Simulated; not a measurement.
All-electron atom: the radon ion Rn4+ in [Hg] 6p2. Calculated with a radial shooting solver on a logarithmic mesh with Libxc functionals: Dirac Kohn-Sham, LDA (Slater exchange, Perdew-Zunger correlation), spin-unpolarised, spherical densities, finite nucleus; open shells fill j = l - 1/2 first; Fermi nuclear charge, rms radius 5.6915 fm.

Unscreened Slater integrals over Kohn-Sham orbitals (cm^-1). Large and small components are both included. Empty in this configuration: 6p3/2.

| integral | value |
|---|---|
| F0(6p1/2,6p1/2) | 100870 |
| F0(6p1/2,6s1/2) | 106160 |
| G1(6p1/2,6s1/2) | 72791 |
| F0(6p1/2,5d5/2) | 120470 |
| G3(6p1/2,5d5/2) | 16639 |
| F0(6p1/2,5d3/2) | 121090 |
| G1(6p1/2,5d3/2) | 17564 |
| F0(6p1/2,6p3/2) | 95940 |
| G2(6p1/2,6p3/2) | 51076 |
| F0(6s1/2,6s1/2) | 112740 |
| F0(6s1/2,5d5/2) | 131750 |
| G2(6s1/2,5d5/2) | 26678 |
| F0(6s1/2,5d3/2) | 132570 |
| G2(6s1/2,5d3/2) | 24307 |
| F0(6s1/2,6p3/2) | 100170 |
| G1(6s1/2,6p3/2) | 61208 |
| F0(5d5/2,5d5/2) | 182530 |
| F2(5d5/2,5d5/2) | 96444 |
| F4(5d5/2,5d5/2) | 65122 |
| F0(5d5/2,5d3/2) | 185320 |
| F2(5d5/2,5d3/2) | 97802 |
| G2(5d5/2,5d3/2) | 97592 |
| G4(5d5/2,5d3/2) | 65926 |
| F0(5d5/2,6p3/2) | 111300 |
| F2(5d5/2,6p3/2) | 37708 |
| G1(5d5/2,6p3/2) | 12511 |
| G3(5d5/2,6p3/2) | 11618 |
| F0(5d3/2,5d3/2) | 188280 |
| F2(5d3/2,5d3/2) | 99433 |
| F0(5d3/2,6p3/2) | 111800 |
| F2(5d3/2,6p3/2) | 36661 |
| G1(5d3/2,6p3/2) | 11272 |
| G3(5d3/2,6p3/2) | 10744 |
| F0(6p3/2,6p3/2) | 91913 |
| F2(6p3/2,6p3/2) | 50834 |

Timing: the run behind this needed 0.14 s on one thread (processor not recorded).
